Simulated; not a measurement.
Polarisabilities and homonuclear dispersion coefficients (atomic units). Level of theory: scalar-relativistic Kohn-Sham, LB94 model potential, spin-polarised, spherical densities, finite nucleus; open shells are filled with parallel spins first (spin-orbit coupling, left out, can overturn this in heavy ions); Fermi nuclear charge, rms radius of each element as measured or else 0.836 A^(1/3) + 0.57 fm (a radial shooting solver on a logarithmic mesh with Libxc functionals). Response by self-consistent Sternheimer equations with the Hartree and adiabatic LDA kernel, the relativistic mass of each level held fixed and spin-orbit coupling left out. For heavy and open-shell atoms this level of theory can miss by tens of per cent. "Uncoupled" leaves out the induced potential. Quadrupole and octupole values are given only where no p, d or f shell is open.

species      configuration  alpha1 (bohr^3)  alpha1, uncoupled  alpha2 (bohr^5)  alpha3 (bohr^7)     C6     C8  recommended alpha1
Fr+                   [Rn]            19.90              33.94            118.2             1447  203.5   6357                   -
Fr2+              [Hg] 6p5            14.35              23.94                -                -  125.2      -                   -
Sn       [Kr] 4d10 5s2 5p2            49.97              74.12                -                -  508.9      -            53 +/- 6
Te       [Kr] 4d10 5s2 5p4            36.63              57.94                -                -  390.2      -            38 +/- 4
Ne                    [Ne]            2.594              2.986            7.248            40.87  6.110  85.23    2.6611 +/- 3e-05
Pb                [Hg] 6p2            52.90              76.69                -                -  572.8      -            47 +/- 3

Recommended values: Schwerdtfeger and Nagle, table of static dipole polarisabilities (2023 update), measured or computed.

Run times: 6 timed runs behind this needed 0.54 to 8.3 s of wall time each (median 3.2 s), on one thread (processor not recorded).
